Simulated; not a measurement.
Mt7+, 102 electrons, occupied as [Hg] 5f14 6p(1/2: 2, 3/2: 3) 6d(3/2: 3, 5/2: 0) (not the ground configuration). Method: Dirac Kohn-Sham, BLYP, spin-unpolarised, spherical densities, finite nucleus; Fermi nuclear charge, rms radius 6.02 fm (estimated from 0.836 A^(1/3) + 0.57 fm); computed with a radial shooting solver on a logarithmic mesh with Libxc functionals.

Normalised radial functions P(r) = r R(r) (large component), r in bohr:

r,6s1/2,6p1/2,5f5/2
0.001745,0.1676,0.0570,0.0000
0.002709,0.1853,0.0809,0.0000
0.004207,0.1807,0.1154,0.0000
0.006584,0.1316,0.1634,0.0001
0.01022,0.0202,0.2174,0.0006
0.01587,-0.1426,0.2509,0.0028
0.02484,-0.2637,0.1977,0.0120
0.03858,-0.1540,-0.0121,0.0456
0.0599,0.2155,-0.2928,0.1488
0.093,0.3305,-0.2406,0.3821
0.1456,-0.2762,0.3175,0.6777
0.226,-0.3575,0.3019,0.5826
0.3509,0.6226,-0.5751,-0.2807
0.5493,0.0570,-0.1288,-1.1926
0.8529,-1.1983,1.0895,-1.0869
1.324,-0.7830,0.8705,-0.4568
2.056,-0.1299,0.1933,-0.0830
3.218,-0.0038,0.0088,-0.0041
4.997,0.0000,0.0000,0.0000

6s1/2: eigenvalue -201.40 eV, 5 radial nodes at r = 0.0109, 0.0472, 0.123, 0.267, 0.558 bohr, <r> = 0.991 bohr, 90 % of the charge inside 1.39 bohr. 6p1/2: eigenvalue -166.87 eV, 4 radial nodes at r = 0.0379, 0.115, 0.264, 0.572 bohr, <r> = 1.06 bohr, 90 % of the charge inside 1.50 bohr. 5f5/2: eigenvalue -143.27 eV, 1 radial node at r = 0.313 bohr, <r> = 0.759 bohr, 90 % of the charge inside 1.15 bohr.

Run time: the run behind this took 0.21 s on one thread (processor not recorded).
